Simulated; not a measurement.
Results of a calculation; reference values are marked as such.
At2+, 83 electrons, occupied as [Xe] 4f14 5d10 6p3 7s2 (not the ground configuration). Level of theory: scalar-relativistic Kohn-Sham, BLYP, spin-polarised, spherical densities, point nucleus; open shells are filled with parallel spins first (spin-orbit coupling, left out, can overturn this in heavy ions) (a radial shooting solver on a logarithmic mesh with Libxc functionals).

Local quantities along the radius. ELF = 1/(1 + alpha^2) is the electron localisation function; alpha = (tau - tau_W)/tau_unif compares the Pauli kinetic energy density with that of the uniform gas (summed over spins). tau is taken from the large components.

r (bohr),ELF,alpha
0.0008041,1.000,0.02048
0.001107,0.999,0.02263
0.001513,0.999,0.02588
0.002083,0.999,0.03119
0.002846,0.998,0.03983
0.00392,0.997,0.05562
0.005355,0.993,0.08549
0.007374,0.977,0.1518
0.01007,0.914,0.3070
0.01387,0.675,0.6941
0.01895,0.375,1.291
0.0261,0.387,1.260
0.03566,0.646,0.7403
0.04911,0.735,0.6005
0.06709,0.494,1.013
0.09239,0.379,1.281
0.1262,0.672,0.6989
0.1738,0.584,0.8445
0.2375,0.301,1.523
0.327,0.678,0.6898
0.4467,0.619,0.7850
0.6152,0.310,1.494
0.8405,0.636,0.7563
1.157,0.588,0.8364
1.581,0.318,1.465
2.178,0.317,1.469
2.975,0.265,1.665
4.097,0.744,0.5866
5.597,0.976,0.1585
7.708,0.995,0.07363
10.53,0.996,0.06696

On this mesh the ELF has minima near r = 0.022, 0.079, 0.24, 0.62, 1.6, 2.6 bohr, which separate the shells, and maxima near 0.049 (0.73), 0.15 (0.71), 0.38 (0.71), 0.99 (0.68), 1.9 (0.33).

The run behind this needed 0.44 s of wall time on one thread (processor not recorded).
